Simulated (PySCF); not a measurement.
C$_{2}$H$_{5}$FGaN (SMILES CC#N.[F][GaH2]), singlet, geometry from GFN2-xTB (such geometries of metal compounds can be far from the true shape); CASSCF(2,4)/STO-3G (PySCF).

Input for PySCF:
```python
from pyscf import gto, scf, mcscf
import numpy

mol = gto.Mole()
mol.atom = '''
    Ga   -0.79956423    0.07248221   -0.90172499
    H    -0.74043558   -1.18400463   -1.77582216
    H    -2.06101709    0.81623849   -0.45277056
    F     0.60059672    1.11611069   -1.08351484
    C     1.90420644   -0.43676001    2.53773113
    C     0.80430964   -0.56274702    1.64606697
    N    -0.09013631   -0.67536918    0.93555545
    H     1.56504907   -0.02218069    3.48698063
    H     2.63742687    0.23517260    2.08964663
    H     2.35995517   -1.41254415    2.70539724
'''
mol.basis = 'sto-3g'
mol.verbose = 4
mol.build()

mf = scf.RHF(mol)
mf.kernel()
mc = mcscf.CASSCF(mf, 4, 2)
mc.fix_spin_(ss=0.0)
mc.kernel()
occ = numpy.linalg.eigvalsh(mc.fcisolver.make_rdm1(mc.ci, mc.ncas, mc.nelecas))[::-1]
ss = mc.fcisolver.spin_square(mc.ci, mc.ncas, mc.nelecas)[0]
print('natural occupations', occ.round(4), ' <S^2>', round(ss, 4))
```

Task: Predict the main parts of the log of this PySCF run.

Result: 
```
PySCF version 2.14.0

[INPUT] verbose = 4
[INPUT] num. atoms = 10
[INPUT] num. electrons = 64
[INPUT] charge = 0
[INPUT] spin (= nelec alpha-beta = 2S) = 0
[INPUT] symmetry False subgroup None
[INPUT] Mole.unit = angstrom
[INPUT] Symbol           X                Y                Z      unit          X                Y                Z       unit  Magmom
[...]
nuclear repulsion = 324.451261813558
number of shells = 25
number of NR pGTOs = 129
number of NR cGTOs = 43
basis = sto-3g
ecp = {}

******** <class 'pyscf.scf.hf.RHF'> ********
method = RHF
initial guess = minao
damping factor = 0
level_shift factor = 0
DIIS = <class 'pyscf.scf.diis.CDIIS'>
diis_start_cycle = 1
diis_space = 8
diis_damp = 0
SCF conv_tol = 1e-09
SCF conv_tol_grad = None
SCF max_cycles = 50
direct_scf = True
direct_scf_tol = 1e-13
Set gradient conv threshold to 3.16228e-05
Initial guess from minao.
init E= -2128.36312707176
[...]
cycle= 1 E= -2130.0595399586  delta_E= -1.7  |g|= 0.827  |ddm|=  3.8
[...]
cycle= 2 E= -2130.24261397819  delta_E= -0.183  |g|= 0.679  |ddm|= 1.83
[...]
cycle= 3 E= -2130.35640426275  delta_E= -0.114  |g|= 0.0939  |ddm|= 0.727
[...]
cycle= 4 E= -2130.36122543336  delta_E= -0.00482  |g|= 0.0296  |ddm|= 0.181
[...]
cycle= 5 E= -2130.36197577712  delta_E= -0.00075  |g|= 0.00838  |ddm|= 0.0928
[...]
cycle= 6 E= -2130.36207968489  delta_E= -0.000104  |g|= 0.00422  |ddm|= 0.034
[...]
cycle= 7 E= -2130.36211715055  delta_E= -3.75e-05  |g|= 0.00185  |ddm|= 0.0262
[...]
cycle= 8 E= -2130.36212563583  delta_E= -8.49e-06  |g|= 0.000501  |ddm|= 0.0162
[...]
cycle= 9 E= -2130.36212614614  delta_E= -5.1e-07  |g|= 0.00018  |ddm|= 0.00343
[...]
cycle= 10 E= -2130.36212620139  delta_E= -5.53e-08  |g|= 5.35e-05  |ddm|= 0.00111
[...]
cycle= 11 E= -2130.36212620618  delta_E= -4.79e-09  |g|= 1.98e-05  |ddm|= 0.000319
[...]
cycle= 12 E= -2130.36212620688  delta_E= -6.96e-10  |g|= 1.01e-05  |ddm|= 0.000111
[...]
Extra cycle  E= -2130.36212620699  delta_E= -1.13e-10  |g|= 7.78e-06  |ddm|= 3.09e-05
converged SCF energy = -2130.36212620699

******** <class 'pyscf.mcscf.mc1step.CASSCF'> ********
CAS (1e+1e, 4o), ncore = 31, nvir = 8
max_cycle_macro = 50
max_cycle_micro = 4
conv_tol = 1e-07
conv_tol_grad = None
orbital rotation max_stepsize = 0.02
orbital rotation threshold for CI restart = 0.01
augmented hessian ah_max_cycle = 30
augmented hessian ah_conv_tol = 1e-12
augmented hessian ah_linear dependence = 1e-14
augmented hessian ah_level shift = 1e-08
augmented hessian ah_start_tol = 2.5
augmented hessian ah_start_cycle = 3
augmented hessian ah_grad_trust_region = 3
kf_trust_region = 3
kf_interval = 4
ci_response_space = 4
ci_grad_trust_region = 3
with_dep4 0
natorb = False
canonicalization = True
sorting_mo_energy = False
ao2mo_level = 2
internal_rotation = False
******** <class 'pyscf.fci.addons.SpinPenaltyFCISolver'> ********
max. cycles = 50
conv_tol = 1e-08
davidson only = True
linear dependence = 1e-12
level shift = 0.001
max iter space = 12
nroots = 1
pspace_size = 400
spin = None
CASCI E = -2130.36219483255  S^2 = 0.0000000
Set conv_tol_grad to 0.000316228
macro iter   1 ( 17 JK    4 micro), CASSCF E = -2130.36225162309  dE = -5.67905440e-05  S^2 = 0.0000000
               |grad[o]|=0.000465  |grad[c]|=0.0146  |ddm|=0.000924  |maxRot[o]|=0.105
macro iter   2 (  7 JK    2 micro), CASSCF E = -2130.36237582967  dE = -1.24206581e-04  S^2 = 0.0000000
               |grad[o]|=0.00131  |grad[c]|=0.0118  |ddm|=0.00739  |maxRot[o]|=0.0699
macro iter   3 ( 21 JK    4 micro), CASSCF E = -2130.36287139566  dE = -4.95565989e-04  S^2 = 0.0000000
               |grad[o]|=0.00338  |grad[c]|=0.169  |ddm|=0.0154  |maxRot[o]|=0.264
macro iter   4 ( 21 JK    4 micro), CASSCF E = -2130.36329818554  dE = -4.26789877e-04  S^2 = 0.0000000
               |grad[o]|=0.0199  |grad[c]|=0.0209  |ddm|=0.0027  |maxRot[o]|=0.146
macro iter   5 ( 21 JK    4 micro), CASSCF E = -2130.36387817302  dE = -5.79987478e-04  S^2 = 0.0000000
               |grad[o]|=0.0153  |grad[c]|=0.0123  |ddm|=0.00207  |maxRot[o]|=0.103
macro iter   6 ( 21 JK    4 micro), CASSCF E = -2130.36424962952  dE = -3.71456500e-04  S^2 = 0.0000000
               |grad[o]|=0.0198  |grad[c]|=0.00674  |ddm|=0.00265  |maxRot[o]|=0.135
macro iter   7 ( 21 JK    4 micro), CASSCF E = -2130.36475611192  dE = -5.06482400e-04  S^2 = 0.0000000
               |grad[o]|=0.0227  |grad[c]|=0.0155  |ddm|=0.00341  |maxRot[o]|= 0.15
macro iter   8 ( 21 JK    4 micro), CASSCF E = -2130.36509975370  dE = -3.43641785e-04  S^2 = 0.0000000
               |grad[o]|=0.0232  |grad[c]|=0.0107  |ddm|=0.00775  |maxRot[o]|=0.0702
macro iter   9 ( 21 JK    4 micro), CASSCF E = -2130.36532389452  dE = -2.24140819e-04  S^2 = 0.0000000
               |grad[o]|=0.019  |grad[c]|=0.0109  |ddm|=0.00749  |maxRot[o]|=0.0267
macro iter  10 ( 21 JK    4 micro), CASSCF E = -2130.36550711932  dE = -1.83224798e-04  S^2 = 0.0000000
               |grad[o]|=0.0185  |grad[c]|=0.0115  |ddm|=0.00679  |maxRot[o]|=0.0216
macro iter  11 ( 21 JK    4 micro), CASSCF E = -2130.36566650989  dE = -1.59390572e-04  S^2 = 0.0000000
               |grad[o]|=0.017  |grad[c]|=0.0119  |ddm|=0.00655  |maxRot[o]|=0.0198
macro iter  12 ( 21 JK    4 micro), CASSCF E = -2130.36580395618  dE = -1.37446291e-04  S^2 = 0.0000000
               |grad[o]|=0.0159  |grad[c]|=0.0122  |ddm|=0.00651  |maxRot[o]|=0.0181
macro iter  13 ( 21 JK    4 micro), CASSCF E = -2130.36592401866  dE = -1.20062474e-04  S^2 = 0.0000000
               |grad[o]|=0.015  |grad[c]|=0.0123  |ddm|=0.00677  |maxRot[o]|=0.0166
macro iter  14 ( 21 JK    4 micro), CASSCF E = -2130.36602931426  dE = -1.05295603e-04  S^2 = 0.0000000
               |grad[o]|=0.0142  |grad[c]|=0.0124  |ddm|=0.00707  |maxRot[o]|=0.015
macro iter  15 ( 21 JK    4 micro), CASSCF E = -2130.36612189735  dE = -9.25830955e-05  S^2 = 0.0000000
               |grad[o]|=0.0134  |grad[c]|=0.0124  |ddm|=0.00749  |maxRot[o]|=0.0136
[...]
               |grad[o]|=0.00991  |grad[c]|=0.012  |ddm|=0.0104  |maxRot[o]|=0.00687
macro iter  22 ( 21 JK    4 micro), CASSCF E = -2130.36650364975  dE = -3.31179231e-05  S^2 = 0.0000000
               |grad[o]|=0.00944  |grad[c]|=0.0119  |ddm|=0.0108  |maxRot[o]|=0.00612
macro iter  23 ( 21 JK    4 micro), CASSCF E = -2130.36653205210  dE = -2.84023513e-05  S^2 = 0.0000000
               |grad[o]|=0.00901  |grad[c]|=0.0118  |ddm|=0.0111  |maxRot[o]|=0.00546
macro iter  24 ( 21 JK    4 micro), CASSCF E = -2130.36655648856  dE = -2.44364592e-05  S^2 = 0.0000000
               |grad[o]|=0.00861  |grad[c]|=0.0117  |ddm|=0.0115  |maxRot[o]|=0.00487
macro iter  25 ( 21 JK    4 micro), CASSCF E = -2130.36657761460  dE = -2.11260449e-05  S^2 = 0.0000000
               |grad[o]|=0.00824  |grad[c]|=0.0117  |ddm|=0.0118  |maxRot[o]|=0.00435
macro iter  26 ( 21 JK    4 micro), CASSCF E = -2130.36659599416  dE = -1.83795614e-05  S^2 = 0.0000000
               |grad[o]|=0.00791  |grad[c]|=0.0116  |ddm|=0.0121  |maxRot[o]|=0.00389
macro iter  27 ( 21 JK    4 micro), CASSCF E = -2130.36661212092  dE = -1.61267544e-05  S^2 = 0.0000000
               |grad[o]|=0.0076  |grad[c]|=0.0115  |ddm|=0.0123  |maxRot[o]|=0.00347
macro iter  28 ( 21 JK    4 micro), CASSCF E = -2130.36662641115  dE = -1.42902309e-05  S^2 = 0.0000000
               |grad[o]|=0.00731  |grad[c]|=0.0114  |ddm|=0.0126  |maxRot[o]|=0.0031
macro iter  29 ( 21 JK    4 micro), CASSCF E = -2130.36663921661  dE = -1.28054589e-05  S^2 = 0.0000000
               |grad[o]|=0.00705  |grad[c]|=0.0114  |ddm|=0.0128  |maxRot[o]|=0.00276
macro iter  30 ( 21 JK    4 micro), CASSCF E = -2130.36665083371  dE = -1.16171045e-05  S^2 = 0.0000000
               |grad[o]|=0.00682  |grad[c]|=0.0113  |ddm|=0.013  |maxRot[o]|=0.00246
macro iter  31 ( 21 JK    4 micro), CASSCF E = -2130.36666151223  dE = -1.06785124e-05  S^2 = 0.0000000
               |grad[o]|=0.0066  |grad[c]|=0.0112  |ddm|=0.0132  |maxRot[o]|=0.00218
macro iter  32 ( 21 JK    4 micro), CASSCF E = -2130.36667146298  dE = -9.95075288e-06  S^2 = 0.0000000
               |grad[o]|=0.0064  |grad[c]|=0.0112  |ddm|=0.0134  |maxRot[o]|=0.00192
macro iter  33 ( 21 JK    4 micro), CASSCF E = -2130.36668086410  dE = -9.40112159e-06  S^2 = 0.0000000
               |grad[o]|=0.00622  |grad[c]|=0.0111  |ddm|=0.0135  |maxRot[o]|=0.00184
macro iter  34 ( 21 JK    4 micro), CASSCF E = -2130.36668986659  dE = -9.00249279e-06  S^2 = 0.0000000
               |grad[o]|=0.00605  |grad[c]|=0.0111  |ddm|=0.0137  |maxRot[o]|=0.0018
macro iter  35 ( 21 JK    4 micro), CASSCF E = -2130.36669859863  dE = -8.73203589e-06  S^2 = 0.0000000
               |grad[o]|=0.0059  |grad[c]|=0.011  |ddm|=0.0138  |maxRot[o]|=0.00176
macro iter  36 ( 21 JK    4 micro), CASSCF E = -2130.36670716956  dE = -8.57093482e-06  S^2 = 0.0000000
               |grad[o]|=0.00576  |grad[c]|=0.011  |ddm|=0.0139  |maxRot[o]|=0.00173
macro iter  37 ( 21 JK    4 micro), CASSCF E = -2130.36671567324  dE = -8.50367360e-06  S^2 = 0.0000000
               |grad[o]|=0.00563  |grad[c]|=0.0109  |ddm|=0.0141  |maxRot[o]|=0.00171
macro iter  38 ( 21 JK    4 micro), CASSCF E = -2130.36672419082  dE = -8.51758614e-06  S^2 = 0.0000000
               |grad[o]|=0.00551  |grad[c]|=0.0109  |ddm|=0.0142  |maxRot[o]|=0.00169
macro iter  39 ( 21 JK    4 micro), CASSCF E = -2130.36673279314  dE = -8.60231376e-06  S^2 = 0.0000000
               |grad[o]|=0.0054  |grad[c]|=0.0108  |ddm|=0.0143  |maxRot[o]|=0.00168
macro iter  40 ( 21 JK    4 micro), CASSCF E = -2130.36674154221  dE = -8.74907118e-06  S^2 = 0.0000000
               |grad[o]|=0.0053  |grad[c]|=0.0108  |ddm|=0.0143  |maxRot[o]|=0.00172
macro iter  41 ( 21 JK    4 micro), CASSCF E = -2130.36675049262  dE = -8.95041239e-06  S^2 = 0.0000000
               |grad[o]|=0.0052  |grad[c]|=0.0107  |ddm|=0.0144  |maxRot[o]|=0.00178
macro iter  42 ( 21 JK    4 micro), CASSCF E = -2130.36675969252  dE = -9.19989452e-06  S^2 = 0.0000000
               |grad[o]|=0.00511  |grad[c]|=0.0107  |ddm|=0.0145  |maxRot[o]|=0.00184
macro iter  43 ( 21 JK    4 micro), CASSCF E = -2130.36676929637  dE = -9.60385341e-06  S^2 = 0.0000000
               |grad[o]|=0.00502  |grad[c]|=0.0107  |ddm|=0.014  |maxRot[o]|=0.00195
macro iter  44 ( 12 JK    3 micro), CASSCF E = -2130.36754036341  dE = -7.71067037e-04  S^2 = 0.0000000
               |grad[o]|=0.00494  |grad[c]|=0.00587  |ddm|=0.0175  |maxRot[o]|=0.102
macro iter  45 ( 21 JK    4 micro), CASSCF E = -2130.36751582704  dE =  2.45363694e-05  S^2 = 0.0000000
               |grad[o]|=0.00648  |grad[c]|=0.0139  |ddm|=0.0126  |maxRot[o]|=0.0139
macro iter  46 ( 21 JK    4 micro), CASSCF E = -2130.36846845447  dE = -9.52627435e-04  S^2 = 0.0000000
               |grad[o]|=0.00701  |grad[c]|=0.00463  |ddm|=0.0107  |maxRot[o]|=0.0472
macro iter  47 ( 12 JK    3 micro), CASSCF E = -2130.37052264804  dE = -2.05419357e-03  S^2 = 0.0000000
               |grad[o]|=0.00767  |grad[c]|=0.00302  |ddm|=0.0127  |maxRot[o]|=0.0799
macro iter  48 ( 21 JK    4 micro), CASSCF E = -2130.37045628590  dE =  6.63621390e-05  S^2 = 0.0000000
               |grad[o]|=0.00903  |grad[c]|=0.0103  |ddm|=0.00853  |maxRot[o]|=0.0148
macro iter  49 ( 21 JK    4 micro), CASSCF E = -2130.37142644262  dE = -9.70156724e-04  S^2 = 0.0000000
               |grad[o]|=0.0089  |grad[c]|=0.00302  |ddm|=0.00782  |maxRot[o]|=0.0345
macro iter  50 ( 12 JK    3 micro), CASSCF E = -2130.37344588875  dE = -2.01944613e-03  S^2 = 0.0000000
               |grad[o]|=0.00906  |grad[c]|=0.000951  |ddm|=0.011  |maxRot[o]|=0.0692
1-step CASSCF not converged,  50 macro (1005 JK 195 micro) steps
CASSCF canonicalization
Density matrix diagonal elements [1.97848587e+00 1.26805534e-03 4.63326420e-04 1.97827480e-02]
CASSCF energy = -2130.37344588875
CASCI E = -2130.37344588875  E(CI) = -1.31510251344389  S^2 = 0.0000000
natural occupations [1.98 0.02 0.   0.  ]  <S^2> 0.0
```

The run did not converge; its last values are not results.
